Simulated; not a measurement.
Results of a calculation; reference values are marked as such.
Q: Isoelectronic series with 68 electrons, all held in the configuration [Xe] 4f14, which need not be the ground one along the series. Code: a radial shooting solver on a logarithmic mesh with Libxc functionals. Model: scalar-relativistic Kohn-Sham, r2SCAN, spin-polarised, spherical densities, finite nucleus; meta-GGA in the generalised Kohn-Sham scheme; Fermi nuclear charge, rms radius of each element as measured or else 0.836 A^(1/3) + 0.57 fm. Total energies (hartree) and mean radii <r> (bohr) (* marks an orbital that is empty in some or all of the ions):

| ion | E (hartree) | 6s* | 5d* | 4f | 5p | 5s |
|---|---|---|---|---|---|---|
| Re7+ | -16680.5243 | 2.094 | 1.407 | 0.5717 | 1.140 | 1.012 |
| Ir9+ | -17806.0629 | 1.867 | 1.258 | 0.5264 | 1.055 | 0.9465 |
| Tl13+ | -20192.9719 | 1.552 | 1.055 | 0.4588 | 0.9220 | 0.8376 |
| Bi15+ | -21456.0925 | 1.437 | 0.9801 | 0.4324 | 0.8684 | 0.7919 |
| At17+ | -22767.0439 | 1.339 | 0.9168 | 0.4093 | 0.8211 | 0.7508 |
| Fr19+ | -24126.5186 | 1.254 | 0.8622 | 0.3890 | 0.7790 | 0.7136 |
| Ac21+ | -25536.5401 | 1.181 | 0.8144 | 0.3708 | 0.7413 | 0.6798 |
| Pa23+ | -26997.8072 | 1.115 | 0.7722 | 0.3544 | 0.7071 | 0.6488 |
| Np25+ | -28511.8284 | 1.057 | 0.7345 | 0.3396 | 0.6761 | 0.6203 |
| Am27+ | -30079.5166 | 1.004 | 0.7006 | 0.3261 | 0.6477 | 0.5939 |
| Bk29+ | -31704.7183 | 0.9567 | 0.6699 | 0.3137 | 0.6216 | 0.5694 |
| Es31+ | -33387.1000 | 0.9131 | 0.6419 | 0.3023 | 0.5975 | 0.5466 |
| Md33+ | -35129.3445 | 0.8731 | 0.6162 | 0.2917 | 0.5752 | 0.5252 |
| Lr35+ | -36933.5486 | 0.8362 | 0.5927 | 0.2819 | 0.5545 | 0.5052 |
| Db37+ | -38802.8471 | 0.8019 | 0.5709 | 0.2727 | 0.5352 | 0.4864 |
| Bh39+ | -40739.5318 | 0.7700 | 0.5507 | 0.2642 | 0.5171 | 0.4686 |

Estimate the row of Au11+.

A: E (hartree) -18976.6015; 6s* 1.692; 5d* 1.145; 4f 0.4896; 5p 0.9835; 5s 0.8888.

Time and hardware: 17 timed runs behind this took 0.31 to 0.34 s of wall time each (median 0.33 s), on one thread (processor not recorded).
